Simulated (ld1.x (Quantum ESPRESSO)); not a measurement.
**Transferability test, TM potential for thorium (Th)**

- Element: thorium (Th)
- Generator: ld1.x (Quantum ESPRESSO) 7.5
- Type: norm-conserving Troullier–Martins (Kleinman–Bylander form)
- Functional: LDA (PZ)
- Relativity: scalar-relativistic
- Frozen core: [Xe] 4f14 5d10
- Valence charge: 12
- Reference configuration: 5f0 6s2 6p6 6d2 7s1.5 7p0 (charge +0.5)
- Partial waves: 6s (bound): rc 2.50 bohr; 6p (bound): rc 3.05 bohr; 6d (bound): rc 4.20 bohr; 5f (bound, empty): rc 1.95 bohr
- Local potential: all-electron potential smoothed inside 2.50 bohr (lloc = -1)
- Core correction: a·sin(br)/r model core inside 2.05 bohr

Occupied shells without a wave of their own: 7s. They enter only through the test configuration that unscreens the potential, and ld1.x also counts them in the model core charge.

Energies are relative to the spin-unpolarised reference configuration 5f0 6s2 6p6 6d2 7s1.5 7p0; without spin polarisation the order of configurations can differ from experiment. Spin-polarised rows fill each open shell by Hund’s rule, majority spin first.

ld1.x takes every shell without a wave as core, so the model core holds the 7s electrons as well and exchange and correlation see them twice. This cancels in the reference configuration, but the file is broken for other ones, and its errors say nothing about a proper core correction.

```tsv
valence configuration	charge	ΔE all-electron (eV)	error AE − PS (meV)
5f0 6s2 6p6 6d2 7s2 7p0	0	-2.904	-20
5f0 6s2 6p6 6d2 7s1 7p0	+1	4.191	-21
5f0 6s2 6p6 6d2 7s0 7p0	+2	16.671	-245
5f0 6s2 6p6 6d2 7s0 7p2	0	3.965	+57
5f0 6s2 6p6 6d3 7s0 7p0	+1	5.190	-62
5f0 6s2 6p5 6d2 7s2 7p0	+1	24.900	-24
5f0 6s2 6p6 6d2 7s1 7p1	0	0.424	+21
5f0 6s2 6p6 6d2 7s1.5 7p0 (spin-polarised)	+0.5	-0.565	-56
5f0 6s2 6p6 6d2 7s2 7p0 (spin-polarised)	0	-3.257	-42
```

Levels in the configuration 5f0 6s2 6p5 6d2 7s2 7p0:

```
level  all-electron (eV)  pseudo (eV)
   6s            -55.656      -55.641
   6p            -32.418      -32.417
   6d            -10.557      -10.514
   7s            -10.757      -10.772
```

The calculation behind this took 2.6 s on one thread (processor not recorded).
